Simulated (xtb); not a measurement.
Intended: C5H7O2 (SMILES CC(=O)C=C(C)[O]), doublet, at a GFN2-xTB geometry, GFN2-xTB with ALPB(water) (xtb 6.7.1).

xtb was given this input:
```
$ xtb mol.xyz --gfn 2 --chrg 0 --uhf 1 --alpb water --json

# file mol.xyz
14

C     2.56636558    0.23350474    0.29340626
C     1.14134918   -0.18250923   -0.02622152
O     0.91431250   -1.20721560   -0.66986851
C     0.10363900    0.64782749    0.41822252
C    -1.14751143    0.14875253    0.02773667
C    -2.37558627    0.95372990    0.41639609
O    -1.25186667   -0.89325361   -0.61805565
H     3.17950392   -0.65557475    0.41212215
H     2.59938585    0.84111671    1.19153572
H     2.94708011    0.81008515   -0.54780527
H     0.12496570    0.78317716    0.50247924
H    -2.26541322    1.35016193    1.42097945
H    -3.25531962    0.31990336    0.35332843
H    -2.48015701    1.78006996   -0.28394117
```

Output, abridged:

```
   ID    Z sym.   atoms
    1    6 C      1, 2, 4-6
    2    8 O      3, 7
    3    1 H      8-14

           -------------------------------------------------
          |                Calculation Setup                |
           -------------------------------------------------

           -------------------------------------------------
          |                 G F N 2 - x T B                 |
           -------------------------------------------------

      * Solvation model:               ALPB
        Solvent                        water
        Parameter file                 internal GFN2-xTB/ALPB
        Dielectric constant                8.0200E+01
        Reference state                gsolv [1 M gas/solution]
        Free energy shift                  1.0808E-03 Eh       6.7819E-01 kcal/mol
        Temperature                        2.9815E+02 K
        Density                            1.0000E+00 kg/L
        Solvent mass                       1.8000E+01 g/mol
        Interaction kernel             P16
        Born radius scaling (c1)           1.4744E+00
        Born radii integrator          GBOBC
        Born offset                        0.0000E+00 a0       0.0000E+00 AA
        H-bond correction              true
        Ion screening                  false
        Surface tension                    1.0000E-05 Eh       1.5569E+01 dyn/cm
        Grid points                               230 per atom

          ...................................................
          :                      SETUP                      :
          :.................................................:
          :  # basis functions                  35          :
          :  # atomic orbitals                  35          :
          :  # shells                           21          :
          :  # electrons                        39          :
          :  max. iterations                   250          :
          :  Hamiltonian                  GFN2-xTB          :
          :  restarted?                      false          :
          :  GBSA solvation                   true          :
          :  PC potential                    false          :
          :  electronic temp.          300.0000000     K    :
          :  accuracy                    1.0000000          :
          :  -> integral cutoff          0.2500000E+02      :
          :  -> integral neglect         0.1000000E-07      :
[...]
         :: total energy             -10.674862477624 Eh    ::
[...]

 Mol. C6AA /au·bohr⁶  :       1871.072785
 Mol. C8AA /au·bohr⁸  :      43149.777200
 Mol. α(0) /au        :         65.597980

Wiberg/Mayer (AO) data.
largest (>0.10) Wiberg bond orders for each atom

 ---------------------------------------------------------------------------
     #   Z sym  total        # sym  WBO       # sym  WBO       # sym  WBO
 ---------------------------------------------------------------------------
     1   6 C    3.963 --     9 H    0.973     8 H    0.971    10 H    0.946
                             2 C    0.930
     2   6 C    3.924 --     3 O    1.563     4 C    1.262     1 C    0.930
     3   8 O    2.157 --     2 C    1.563     7 O    0.235     4 C    0.147
     4   6 C    3.749 --     2 C    1.262     5 C    1.257    11 H    0.866
                             3 O    0.147     7 O    0.146
     5   6 C    3.924 --     7 O    1.568     4 C    1.257     6 C    0.930
     6   6 C    3.963 --    13 H    0.977    12 H    0.967    14 H    0.947
                             5 C    0.930
     7   8 O    2.160 --     5 C    1.568     3 O    0.235     4 C    0.146
     8   1 H    0.991 --     1 C    0.971
     9   1 H    0.989 --     1 C    0.973
    10   1 H    0.987 --     1 C    0.946
    11   1 H    0.922 --     4 C    0.866
    12   1 H    0.988 --     6 C    0.967
    13   1 H    0.992 --     6 C    0.977
    14   1 H    0.987 --     6 C    0.947
 ---------------------------------------------------------------------------

Topologies differ in total number of bonds
Writing topology from bond orders to xtbtopo.mol

molecular dipole:
                 x           y           z       tot (Debye)
 q only:        0.348       2.160       1.250
   full:        0.326       2.011       1.141       5.934
molecular quadrupole (traceless):
                xx          xy          yy          xz          yz          zz
 q only:        9.861      -2.473      -5.758      -0.750      -2.032      -4.103
  q+dip:       10.803      -2.884      -7.121      -1.057      -3.914      -3.683
   full:       10.630      -2.887      -7.267      -1.112      -4.381      -3.363

           -------------------------------------------------
          | TOTAL ENERGY              -10.674862477624 Eh   |
          | GRADIENT NORM              76.955867916226 Eh/α |
          | HOMO-LUMO GAP               3.103525276357 eV   |
           -------------------------------------------------

normal termination of xtb
```

### Question
Why isn't this the intended calculation, and what should change?

### Answer
Atom 11 was placed far too close to atom 4. The run ends without an error, but with the wrong result: -10.67486 Eh against -22.33161 Eh for the correct input (11.66 Eh). Signs: gradient norm 76.956 Eh/bohr in place of 0.024 Eh/bohr. Mend: move it back to a bonding distance.
```diff
-H     0.12496570    0.78317716    0.50247924
+H      0.24581702     1.55015865     0.97993400
```
